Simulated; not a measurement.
Reactions of `[GeH3][CH]1[SiH2][SiH2]1`.

Program: an electronic-structure code. Geometries: PBE0-D4/def2-TZVP. ΔE: electronic, gas phase. CBS: MP2 limit from def2 TZ/QZ plus the TZ coupled-cluster correction, frozen cores. This one scheme is used for every species. DFT in def2-TZVPP. def2 core potentials past Kr. For Br, Ge, Te outer-core shells are correlated without core-valence functions, which leaves a few kJ/mol of doubt a bond. Scalar relativity is left out up to krypton. One conformer a species, not always the lowest. Close contacts that the SMILES don't draw, and that count in the energies: H···Si 1.61 Å in `ClC1[SiH2][SiH2]1`.

```
                                                                            reaction  ωB97M-V (kcal/mol)
                       `[GeH3][CH]1[SiH2][SiH2]1` + HCl → `ClC1[SiH2][SiH2]1` + GeH₄                25.7
               `[GeH3][CH]1[SiH2][SiH2]1` + H₂Te → `[GeH3][TeH]` + `C1[SiH2][SiH2]1`               -13.6
       `[GeH3][CH]1[SiH2][SiH2]1` + `C=CBr` → `[GeH3]/[CH]=C\Br` + `C1[SiH2][SiH2]1`                 3.9
`[GeH3][CH]1[SiH2][SiH2]1` + `CN[SiH2]O` → `C[N]([GeH3])[SiH2]O` + `C1[SiH2][SiH2]1`                -0.1
                     `[GeH3][CH]1[SiH2][SiH2]1` + CH₃SH → `CSC1[SiH2][SiH2]1` + GeH₄                 9.6
 `[GeH3][CH]1[SiH2][SiH2]1` + `CO[SiH2]N` → `CO[SiH2][NH][GeH3]` + `C1[SiH2][SiH2]1`                 0.2
     `[GeH3][CH]1[SiH2][SiH2]1` + `N[SiH3]` → `[SiH3][NH][GeH3]` + `C1[SiH2][SiH2]1`                -0.3
              `[GeH3][CH]1[SiH2][SiH2]1` + `CSS` → `CS[S][GeH3]` + `C1[SiH2][SiH2]1`                -9.6
```

Task: Give the CCSD(T)/CBS values in the same order. (Estimate.)

Result: Computed: 30.1, -12.7, 4.6, 0.5, 10.6, 1.2, 0.7, -8.6 kcal/mol.

Largest T1 diagnostic: 0.015, for `ClC1[SiH2][SiH2]1`.

Wall times of runs on species here (2 to 14 atoms): PBE0-D4/def2-TZVPP single point (19 runs), 0.2 to 15 s each on 2 to 4 threads, plus one NVIDIA H100 GPU for 2 of the runs; PBE0-D4/def2-TZVP vibrational analysis (13 runs), 1.5 s to 2.9 min each on 2 to 4 threads. They ran on various AMD EPYC, Arm Neoverse and Intel Xeon processors (where recorded). Some hosts and some GPUs were shared, so the times are rough. The program was a development build.
